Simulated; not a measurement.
Basis-set extrapolation for C3H10BN (`CBC(C)N`) (PBE0-D4/def2-TZVP geometry, frozen core, the Gaussian-basis code of the program). Multiplicity 1, RHF reference.

```csv
,def2-TZVPP,def2-QZVPP
HF,-198.624200,-198.633954
MP2 correlation,-0.847258,-0.901999
CCSD(T) correlation,-0.936510,not run
```

Energies in hartree. Use E(X) = E(∞) + A·exp(−7.88·√X) for Hartree–Fock and E(X) = E(∞) + B·X^(−2.97) for correlation, with X = 3 and 4, and add CCSD(T) minus MP2 of the smaller set to the MP2 limit.

Question: What is the CCSD(T) energy at the basis-set limit?

Answer: HF limit: -198.633954 + (-0.009754) × 0.13774 = -198.63530. MP2 limit: -0.901999 + (-0.054741) × 0.74074 = -0.94255. Higher-order term: -0.936510 − (-0.847258) = -0.08925. Total: -199.66710 hartree, 279.3 kJ/mol below CCSD(T)/def2-TZVPP.

Wall-clock times of runs on this molecule (15 atoms): PBE0-D4/def2-TZVPP single point, 3.4 s; CCSD(T)/def2-TZVPP single point, 15 min. They ran on 4 threads of Arm Neoverse V1. The hosts were shared with other jobs. The program was a development build.
